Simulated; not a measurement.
A geometry optimisation was started from the structure below. H8O2Si3 (intended: SMILES O[Si@@H]([SiH3])O[SiH3]), positions of Si3 and O4 exchanged.

```xyz
13

O      0.6546     2.4170    -0.5091
Si     0.1400     0.7852    -0.3808
Si    -0.7894     0.6028     1.0591
O      1.9486    -0.5269    -0.2886
Si    -1.8118    -0.7612     0.8185
H     -0.1838     2.9363    -0.5994
H     -0.6411     0.4523    -1.5855
H      2.7390    -0.1827     0.9023
H      2.7620    -0.3212    -1.4960
H      1.5319    -1.9347    -0.2117
H     -1.0099    -1.9672     0.5580
H     -2.7338    -0.5152    -0.3020
H     -2.6063    -0.9847     2.0352
```
Charge 0, spin multiplicity 1.

The numbers are results of B3LYP (VWN5)/def2-TZVP, restricted, not measurements.

The run did not converge; its last values are not results. Cause: geometry relaxation did not converge after 150 steps: max|allowed force component| = 1.29e-2 eV/Å (threshold 4.0e-3). Raise `relax.max_steps` over both its present limit and 150, loosen `relax.f_tol`, or start from a geometry closer to equilibrium. Where ….

It made 150 energy evaluations.

Keys are those of the program.
